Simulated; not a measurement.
Rf12+, 92 electrons, occupied as [Rn] 5f6.

Method: non-relativistic Kohn-Sham, PBE, spin-polarised, spherical densities, point nucleus; open shells are filled with parallel spins first (spin-orbit coupling, left out, can overturn this in heavy ions); relativity is left out, which matters for an element this heavy; computed with a radial shooting solver on a logarithmic mesh with Libxc functionals.

Energy parts (hartree):
| part | energy |
|---|---|
| total | -34293.4471 |
| kinetic | 34287.8499 |
| electron-nucleus | -80554.9534 |
| Hartree | 12496.1792 |
| exchange-correlation | -522.5227 |

Orbitals (lengths in bohr, moments of r in powers of bohr):
orbital	occ.	eigenvalue (hartree)	<1/r>	<r^4>	<r^2>
1s up	1	-4771.236	103.4	1.998e-07	0.0002819
1s down	1	-4771.236	103.4	1.998e-07	0.0002819
2s up	1	-855.8252	24.66	0.00003065	0.004289
2s down	1	-855.8184	24.66	0.00003065	0.004289
2p up	3	-831.6869	24.71	0.00001887	0.003139
2p down	3	-831.6830	24.71	0.00001886	0.003138
3s up	1	-231.2749	9.819	0.0009477	0.02535
3s down	1	-231.2011	9.819	0.0009477	0.02535
3p up	3	-219.1512	9.791	0.0008117	0.02299
3p down	3	-219.0830	9.792	0.0008117	0.02298
3d up	5	-196.4913	9.756	0.0005046	0.01719
3d down	5	-196.4403	9.757	0.0005045	0.01719
4s up	1	-68.66952	4.563	0.01669	0.1089
4s down	1	-68.64104	4.564	0.01665	0.1089
4p up	3	-62.82765	4.494	0.01670	0.1079
4p down	3	-62.79753	4.495	0.01666	0.1078
4d up	5	-51.87501	4.363	0.01623	0.1038
4d down	5	-51.83967	4.364	0.01618	0.1037
4f up	7	-36.53814	4.171	0.01390	0.09079
4f down	7	-36.48270	4.171	0.01385	0.09070
5s up	1	-22.05880	2.236	0.2402	0.4181
5s down	1	-21.85079	2.240	0.2397	0.4174
5p up	3	-19.57229	2.158	0.2717	0.4419
5p down	3	-19.36205	2.161	0.2715	0.4413
5d up	5	-15.08322	1.992	0.3602	0.5007
5d down	5	-14.87104	1.994	0.3619	0.5011
5f up	6	-9.41763	1.692	0.6687	0.6575
5f down	0	-9.21374	1.687	0.6890	0.6649
6s up	1	-8.73819	1.119	3.194	1.541
6s down	1	-8.64944	1.107	3.285	1.564
6p up	3	-7.79814	1.057	3.965	1.712
6p down	3	-7.72299	1.046	4.081	1.738

The highest occupied level is 6p down at -210.15 eV. The configuration is held as typed, so some empty levels lie below it. The electron density at the nucleus is 8.155e+05 e/bohr^3.

The run behind this needed 0.23 s (wall time) on one thread (processor not recorded).
